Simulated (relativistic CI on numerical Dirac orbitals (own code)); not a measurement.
Computed by Dirac-Coulomb-Breit CI, separate exchange-only KLI orbitals for each configuration, a model potential for QED, unscaled Slater integrals (own radial code, finite nucleus).

The strongest absorption lines from the ground level of an ion, among the configurations computed and to levels below about 6390 eV (vacuum wavelength in Å, gf): 2.2743 (0.3), 2.2858 (1.2), 2.2896 (0.29), 4.3157 (1.5), 4.3524 (1.2), 4.3635 (1.8), 13.678 (1), 13.787 (0.51).

Which ion is it?
A. Hs93+
B. Fm83+
C. Hs89+
D. Hs91+

D. Hs91+ has 17 electrons and the ground level 3s2 3p5 2P°_3/2; the strongest line goes to 3s2 3p4 3d 2D_5/2. The pattern of lines fixes the number of electrons, and along that sequence the line energies rise steadily with the charge (about as its square where n changes within one kind of shell, about linearly where n is kept but much faster in heavy ions where fine structure, which grows about as Z⁴, sets the gap, and irregularly where shells cross), which fixes Z. Configurations outside the model, such as inner-shell arrays, can give stronger lines. At this charge energies of transitions that change n are usually good to better than 1 %, and those within a shell (Δn = 0) to a few per cent.

LS names give the leading component of a level, which can be under half, so a name can repeat, a term be missing and a line seem to break the LS rules.

Cost: the run behind this took 0.91 s of wall time on one thread of Intel Xeon 6975P-C (Granite Rapids). The host was shared with other jobs, which can slow a run.
